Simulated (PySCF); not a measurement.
## Structure from NMR data

Molecular formula: C7H13FOSi. Simulated spectra:

$^{1}$H NMR (400 MHz, computed): δ 6.58 (m, 1H), 4.36 (s, 3H), 1.46 (s, 9H).

$^{13}$C{$^{1}$H} NMR (computed): δ 200.2 (C), 162.4 (C), 131.4 (CH), 40.2 (C), 28.9 (CH3).

Theoretical values (PySCF): σ from GIAO-PBE0/pcSseg-1, coordinates at the GFN2-xTB level. No relativistic terms, averaged over atoms made equivalent by symmetry, fast rotation or ring inversion, no solvent, one conformer.

δ = σ(ref) − σ, references computed at the same level: $^{1}$H (31.72 ppm) and $^{13}$C (186.93 ppm) against TMS.

Choose the structure that fits.
A. C=C[C@@]1([C@@H](F)OC)CC[SiH2]1
B. C=C(C)/C=C(\CCF)[SiH2]O
C. CC(C)(C)/C([SiH3])=C\C(=O)F
D. C=CC(=O)[Si@@H](F)C(C)(C)C
E. C/C(C(=O)F)=C(\[SiH3])C(C)C
F. C/C(=C(\[SiH3])C(=O)F)C(C)C

Answers

C. 

1. Rings plus π bonds: 2 (no ring in the answer).
2. 5 carbon signals for 7 carbons: some carbons are equivalent by symmetry or fast rotation.
3. Carbon types of the structure: 3 × C, 1 × CH, 3 × CH3, leaving 3 H on heteroatoms.
4. δC 200.2: β carbon of a C=C–C=O unit; conjugation with the carbonyl draws π density from the β position.
5. δC 162.4: carbonyl carbon.
6. δC 131.4: α carbon of a C=C–C=O unit; an sp2 carbon of a C=C bond.
7. δC 28.9: methyl carbon; saturated and bonded to C and H only.
8. δH 6.58: hydrogen on an α carbon of a C=C–C=O unit; olefinic region.

The others: C=C(C)/C=C(\CCF)[SiH2]O would give 7 carbon signals, not 5; C/C(=C(\[SiH3])C(=O)F)C(C)C would give 6 carbon signals, not 5; C=C[C@@]1([C@@H](F)OC)CC[SiH2]1 would give 7 carbon signals, not 5; C/C(C(=O)F)=C(\[SiH3])C(C)C would give 6 carbon signals, not 5; C=CC(=O)[Si@@H](F)C(C)(C)C would give 5 signals for carbon-bound and other non-exchanging H, not 3.

Splittings by $^{19}$F in the carbon and heteronuclear signals aren't shown, as no couplings were computed. Shifts are as computed. Against solution values, carbons near 30 ppm lie about +3 ppm off and those near 130 ppm about +5 ppm. Of 1211 compounds with measured shifts, 218 miss one by over three times the rms of a fit or turn the order of signals round; such compounds aren't used in these exercises. No couplings were computed; multiplicities are counted from neighbouring protons, with m where these are inequivalent, close in shift, in a saturated or five-membered ring or joined by F or P, and br s for small geminal =CH2 splittings.

Cost: 6 timed runs behind this (PBE0/pcSseg-1 NMR shielding; inputs of 23 atoms) took 46 s to 3.5 min of wall time each (median 64 s), on one thread of Arm Neoverse V1 or Arm Neoverse V2 (where recorded). Some hosts were shared with other jobs, which can slow a run.
